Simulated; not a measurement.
All-electron atom: Dy III in [Xe] 4f10. All-electron calculation, Dirac Kohn-Sham, LDA (Slater exchange, Perdew-Wang correlation), spin-unpolarised, spherical densities, finite nucleus; open shells fill j = l - 1/2 first; Fermi nuclear charge, rms radius 5.2218 fm. Program: a radial shooting solver on a logarithmic mesh with Libxc functionals.

Unscreened Slater integrals over Kohn-Sham orbitals (cm^-1). Large and small components are both included.

integral,value
"F0(4f7/2,4f7/2)",237500
"F2(4f7/2,4f7/2)",109040
"F4(4f7/2,4f7/2)",67703
"F6(4f7/2,4f7/2)",48512
"F0(4f7/2,4f5/2)",239710
"F2(4f7/2,4f5/2)",110210
"F4(4f7/2,4f5/2)",68455
"G2(4f7/2,4f5/2)",109950
"G4(4f7/2,4f5/2)",68302
"G6(4f7/2,4f5/2)",48951
"F0(4f7/2,5p3/2)",150600
"F2(4f7/2,5p3/2)",51577
"G2(4f7/2,5p3/2)",28530
"G4(4f7/2,5p3/2)",21504
"F0(4f7/2,5p1/2)",159050
"G4(4f7/2,5p1/2)",24800
"F0(4f5/2,4f5/2)",241960
"F2(4f5/2,4f5/2)",111410
"F4(4f5/2,4f5/2)",69237
"F0(4f5/2,5p3/2)",151210
"F2(4f5/2,5p3/2)",51172
"G2(4f5/2,5p3/2)",27783
"G4(4f5/2,5p3/2)",21033
"F0(4f5/2,5p1/2)",159760
"G2(4f5/2,5p1/2)",32463
"F0(5p3/2,5p3/2)",126130
"F2(5p3/2,5p3/2)",67620
"F0(5p3/2,5p1/2)",130290
"G2(5p3/2,5p1/2)",69006
"F0(5p1/2,5p1/2)",135020

Run time: the calculation behind this took 0.16 s on one thread (processor not recorded).
